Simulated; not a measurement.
Spin states of Fe(CO), started linear. Each multiplicity (1, 3, 5) was relaxed separately from this start (or a copy with other small noise):

```xyz
3

Fe    -0.0325    -0.0070    -1.7848
C      0.0193    -0.0042     0.2966
O      0.0132     0.0113     1.4882
```

Charge 0. Energies are electronic, without zero-point terms. Only these multiplicities were tried. The multiplicity alone is fixed; the spatial state is the one that the search reached.

Results with CAM-B3LYP/def2-TZVP (unrestricted):

```csv
state,ΔE (kcal/mol),<S²>,point group,bonding,Hessian
broken-symmetry M_S = 0 state,17.0,1.00,C∞v,same bonds,minimum
triplet,0.0,2.66,C∞v,same bonds,minimum
quintet,2.3,6.12,C∞v,same bonds,minimum
```

- broken-symmetry M_S = 0 state: distances Fe1–C2 1.696 Å.
- triplet: distances Fe1–C2 1.773 Å.
- quintet: distances Fe1–C2 1.910 Å.

broken-symmetry M_S = 0 state: With <S²> = 1.00, this M_S = 0 solution mixes singlet and triplet and is not a pure singlet.
triplet: <S²> is 2.66 against 2.00 for a pure state, so the energy is that of a mixture of spin states.
quintet: <S²> is 6.12 against 6.00 for a pure state.
